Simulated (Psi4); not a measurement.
F2Sr, charge -1, doublet, geometry from GFN2-xTB (such geometries of metal compounds can be far from the true shape) (a state made from the parent by changing its charge; the spin is typed, not shown lowest) (core potentials on Sr) (a gas-phase anion, which may not be bound at this level). Base run: B3LYP/def2-TZVPD run with Psi4.

Here is a job for Psi4.
```
memory 2 GB

molecule {
-1 2
Sr   -0.07458081   -0.01717285   -0.00668094
F    -0.06832655    1.51030383   -1.25445591
F     0.38322329   -1.43779623    1.28266431
}

set {
  basis def2-tzvpd
  reference uks
}

energy('b3lyp')
print_variables()
```

Each row names what was changed in the base input (with any setting that the change needs).

```csv
change,ΔE vs base (mEh),basis functions,orbitals kept,SCF cycles
base,0.000,113,113,9
s_tolerance = 1e-5 (with s_orthogonalization canonical),0.000,113,113,9
s_orthogonalization = symmetric,0.000,113,113,9
s_tolerance = 1e-3 (with s_orthogonalization canonical),0.000,113,113,9
s_tolerance = 1e-4 (with s_orthogonalization canonical),0.000,113,113,9
s_tolerance = 1e-2 (with s_orthogonalization canonical),4.098,113,109,9
puream = off,-3.748,128,128,10
s_orthogonalization = partialcholesky,0.000,113,113,9
s_tolerance = 1e-6 (with s_orthogonalization canonical),0.000,113,113,9
```

Open shells are given as the SCF converged; they aren't shown to be the lowest states, and a large step between rows can be another state.

A gas-phase anion may not be bound at this level; its values then depend on the basis.
